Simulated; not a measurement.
Relaxation of C2H7AlF (11 atoms, charge 0, multiplicity 2), to a largest force component of 0.03 eV/Å in at most 50 steps.

Theory: UKS r2SCAN-D4/cc-pVDZ.

```xyz
11
Properties=species:S:1:pos:R:3
Al 0.003 0.013 -0.098
H -0.009 -0.010 1.480
C 1.744 0.018 -0.998
H 2.084 -1.021 -1.160
H 1.685 0.494 -1.993
H 2.532 0.521 -0.414
C -1.734 0.001 -1.005
H -2.309 -0.906 -0.751
H -2.355 0.856 -0.689
H -1.630 0.041 -2.104
F -0.011 -0.007 3.578
```

Question: Where does it end, and by what steps?

Answer: It converged. The force dipped under the threshold on the way, but the program's further checks kept it going. After 36 steps the energy has fallen by 2.192 eV; F11 moved furthest, 1.87 Å. Parted: Al1–H2 (1.58 → 2.31 Å). Joined: H2–F11 (2.10 → 0.96 Å).

```json
{"step": "0", "energy less start (eV)": "0.0000", "largest force component (eV/Å)": "1.193", "accepted": "yes"}
{"step": "2", "energy less start (eV)": "-0.5636", "largest force component (eV/Å)": "1.553", "accepted": "yes"}
{"step": "4", "energy less start (eV)": "-1.2310", "largest force component (eV/Å)": "9.381", "accepted": "no"}
{"step": "6", "energy less start (eV)": "-1.7243", "largest force component (eV/Å)": "2.636", "accepted": "yes"}
{"step": "8", "energy less start (eV)": "-1.8225", "largest force component (eV/Å)": "0.478", "accepted": "yes"}
{"step": "10", "energy less start (eV)": "-1.8625", "largest force component (eV/Å)": "0.056", "accepted": "yes"}
{"step": "12", "energy less start (eV)": "-1.8693", "largest force component (eV/Å)": "0.170", "accepted": "yes"}
{"step": "14", "energy less start (eV)": "-1.8849", "largest force component (eV/Å)": "0.258", "accepted": "yes"}
{"step": "16", "energy less start (eV)": "-1.9107", "largest force component (eV/Å)": "1.392", "accepted": "yes"}
{"step": "18", "energy less start (eV)": "-2.0348", "largest force component (eV/Å)": "0.519", "accepted": "yes"}
{"step": "20", "energy less start (eV)": "-2.1481", "largest force component (eV/Å)": "0.169", "accepted": "yes"}
{"step": "22", "energy less start (eV)": "-2.1648", "largest force component (eV/Å)": "0.205", "accepted": "yes"}
{"step": "24", "energy less start (eV)": "-2.1726", "largest force component (eV/Å)": "0.153", "accepted": "yes"}
{"step": "26", "energy less start (eV)": "-2.1791", "largest force component (eV/Å)": "0.307", "accepted": "yes"}
{"step": "28", "energy less start (eV)": "-2.1858", "largest force component (eV/Å)": "0.063", "accepted": "yes"}
{"step": "30", "energy less start (eV)": "-2.1888", "largest force component (eV/Å)": "0.050", "accepted": "yes"}
{"step": "32", "energy less start (eV)": "-2.1904", "largest force component (eV/Å)": "0.081", "accepted": "yes"}
{"step": "34", "energy less start (eV)": "-2.1914", "largest force component (eV/Å)": "0.015", "accepted": "yes"}
{"step": "36", "energy less start (eV)": "-2.1918", "largest force component (eV/Å)": "0.018", "accepted": "yes"}
```

```xyz
11
Properties=species:S:1:pos:R:3
Al 0.025 -0.629 -0.074
H -0.058 -0.345 2.217
C 1.725 0.060 -0.817
H 1.968 -0.448 -1.770
H 1.631 1.139 -1.044
H 2.594 -0.073 -0.150
C -1.691 -0.135 -0.927
H -2.584 -0.422 -0.350
H -1.728 0.959 -1.090
H -1.780 -0.608 -1.922
F -0.102 0.503 1.776
```

Whether the end is a true minimum wasn't checked by a vibrational analysis.

The run took 77 s on 4 threads of Intel(R) Xeon(R) Platinum 8223CL CPU @ 3.00GHz (Skylake/Cascade Lake), with other jobs on the host, peak memory 0.3 GiB.
